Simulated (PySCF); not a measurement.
## NMR parameters of ZnMe2(OMe2)2

ZnMe2(OMe2)2, C6H18O2Zn, point group C1.

Geometry:
| atom | x (Å) | y (Å) | z (Å) |
| --- | --- | --- | --- |
| Zn1 | 0.991 | -0.022 | 0.671 |
| C2 | 0.268 | -0.028 | 2.517 |
| H3 | 0.303 | -1.037 | 2.966 |
| H4 | -0.787 | 0.299 | 2.560 |
| H5 | 0.836 | 0.629 | 3.198 |
| C6 | 2.416 | -0.017 | -0.708 |
| H7 | 2.946 | 0.951 | -0.744 |
| H8 | 2.025 | -0.200 | -1.725 |
| H9 | 3.191 | -0.780 | -0.524 |
| O10 | -0.505 | 1.487 | -0.268 |
| C11 | -0.505 | 1.545 | -1.670 |
| C12 | -0.494 | 2.743 | 0.356 |
| H13 | -0.516 | 0.510 | -2.033 |
| H14 | 0.400 | 2.050 | -2.053 |
| H15 | -1.398 | 2.080 | -2.042 |
| H16 | 0.401 | 3.328 | 0.070 |
| H17 | -1.394 | 3.326 | 0.091 |
| H18 | -0.479 | 2.572 | 1.440 |
| O19 | -0.484 | -1.474 | -0.369 |
| C20 | -1.778 | -1.524 | 0.172 |
| C21 | 0.073 | -2.729 | -0.648 |
| H22 | -2.097 | -0.487 | 0.334 |
| H23 | -1.790 | -2.060 | 1.138 |
| H24 | -2.476 | -2.024 | -0.525 |
| H25 | 0.155 | -3.348 | 0.265 |
| H26 | -0.534 | -3.277 | -1.392 |
| H27 | 1.078 | -2.559 | -1.057 |

GIAO calculations in PySCF 2.14 on the PBE0-D3(BJ)/def2-SVP structure: isolated species, non-relativistic, equivalent atoms averaged; basis pcSseg-1 (pcSseg-2 on Zn).

Problem. Give the isotropic shieldings (ppm) with B3LYP, PBE, PBE0.

Solution. 
```
                                          atoms                        environment  B3LYP    PBE   PBE0
                                            Zn1              Zn bonded to 2 C, 2 O   1464   1397   1485
                                        O10/O19           oxygen bonded to 2 C, Zn  316.1  308.5  324.6
                                C11/C12/C20/C21            carbon bonded to O, 3 H  119.0  118.8  125.0
                                          C2/C6           carbon bonded to Zn, 3 H  195.9  196.0  201.5
H13/H14/H15/H16/H17/H18/H22/H23/H24/H25/H26/H27   hydrogen on a carbon bonded to O  28.12  27.89  28.03
                              H3/H4/H5/H7/H8/H9  hydrogen on a carbon bonded to Zn  32.30  32.04  32.23
                             HOMO–LUMO gap (eV)                                  –   6.54   5.08   7.09
```

Problem. And the chemical shifts, against references computed in the same way?

Solution. 
| atoms | nucleus, reference | B3LYP | PBE | PBE0 |
| --- | --- | --- | --- | --- |
| O10/O19 | 17O, H2O | 17.9 | 26.1 | 9.9 |
| C11/C12/C20/C21 | 13C, TMS | 60.3 | 61.3 | 59.4 |
| C2/C6 | 13C, TMS | -16.7 | -16.0 | -17.1 |
| H13/H14/H15/H16/H17/H18/H22/H23/H24/H25/H26/H27 | 1H, TMS | 3.27 | 3.31 | 3.23 |
| H3/H4/H5/H7/H8/H9 | 1H, TMS | -0.92 | -0.85 | -0.96 |

Problem. Which part of the shielding of Zn1 depends on the functional?

Solution. Diamagnetic: B3LYP 2529, PBE 2529, PBE0 2530 ppm; paramagnetic: B3LYP -1065, PBE -1133, PBE0 -1045 ppm. The diamagnetic part, set mainly by inner electrons, hardly moves; the paramagnetic part goes with low-lying magnetically allowed excitations and carries the spread.

Experimental scales use liquid or dissolved standards, which lie at an offset from isolated H2O (liquid H2O: subtract about 36 ppm).

Wall times with 27 atoms in the input: B3LYP/pcSseg-1 Zn:pcSseg-2 NMR shielding, 42 s; PBE0/pcSseg-1 Zn:pcSseg-2 NMR shielding, 55 s; PBE/pcSseg-1 Zn:pcSseg-2 NMR shielding, 58 s. They ran on 2 threads of Intel Xeon 6975P-C. The times give a sense of scale, and aren't a controlled comparison. The hosts were shared with other jobs, which can slow a run.
